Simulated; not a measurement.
Values are calculated unless marked as measured or tabulated.
Es XCVIII, 2 electrons, occupied as [He].

Code: a radial shooting solver on a logarithmic mesh with Libxc functionals. Model: scalar-relativistic Kohn-Sham, LDA (Slater exchange, VWN5 correlation), spin-polarised, spherical densities, point nucleus.

Energy parts (eV):
| part | energy |
|---|---|
| total | -312905.12 |
| kinetic | 451552.76 |
| electron-nucleus | -766896.39 |
| Hartree | 4343.47 |
| exchange-correlation | -1904.96 |

Orbitals (lengths in bohr, moments of r in powers of bohr):
| orbital | occ. | eigenvalue (eV) | <1/r> |
|---|---|---|---|
| 1s | 2 | -154597.0 | 142.3 |

The highest occupied level is 1s at -154597 eV. Summed over all electrons, <r^2> = 0.0004167 bohr^2, which gives a Langevin (diamagnetic) susceptibility term of -0.00033 x 10^-6 cm^3/mol. The density falls to 0.001 e/bohr^3 at r = 0.10 bohr.

Run time: the calculation behind this needed 0.05 s of wall time on one thread (processor not recorded).
